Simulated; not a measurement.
CH3ClGeO (`O=[CH][GeH2][Cl]`). Total charge 0; spin multiplicity 1.

Cartesian coordinates in Å:
```
O -0.558 -0.946 1.863
C 0.189 -0.309 1.178
Ge -0.266 0.112 -0.731
Cl 1.386 1.266 -1.499
H 1.158 0.071 1.574
H -0.380 -1.168 -1.566
H -1.530 0.975 -0.819
```

Problem. List the harmonic frequencies (cm⁻¹, unscaled) at PBE0-D4/def2-TZVP. (Estimate.)

Solution. Computed: 45, 96, 302, 406, 426, 611, 611, 745, 852, 887, 1359, 1803, 2167, 2181, 2869.

Problem. Is this a minimum?

Solution. Yes, all 15 modes are real.

Problem. Give the ideal-gas thermochemistry at 298.15 K and 1 bar (rigid rotor, harmonic oscillator; point group Cs, symmetry number 1).

Solution. Zero-point energy 91.9 kJ/mol; H(298) − E = 110.0 kJ/mol; entropy 338.0 J/(mol·K), of which translation 170.4, rotation 112.2, vibration 55.3; G(298) − E = 9.2 kJ/mol. Modes under 100 cm⁻¹ are hindered rotations or soft bends, so the harmonic entropy is rough.

Problem. And at 400, 500, 600, 800 and 1000 K?

Solution. 
```json
{"T (K)": "400", "H − E (kJ/mol)": "119.4", "S (J/mol/K)": "364.8", "G − E (kJ/mol)": "-26.6"}
{"T (K)": "500", "H − E (kJ/mol)": "129.6", "S (J/mol/K)": "387.6", "G − E (kJ/mol)": "-64.2"}
{"T (K)": "600", "H − E (kJ/mol)": "140.6", "S (J/mol/K)": "407.7", "G − E (kJ/mol)": "-104.0"}
{"T (K)": "800", "H − E (kJ/mol)": "164.6", "S (J/mol/K)": "442.1", "G − E (kJ/mol)": "-189.1"}
{"T (K)": "1000", "H − E (kJ/mol)": "190.4", "S (J/mol/K)": "470.9", "G − E (kJ/mol)": "-280.5"}
```

Wall times of runs on this molecule (7 atoms): PBE0-D4/def2-TZVP relaxation, 33 s; PBE0-D4/def2-TZVP vibrational analysis, 2.1 min. They ran on 2 threads of Arm Neoverse V2. The hosts were shared, so the times are rough. The program was a development build.
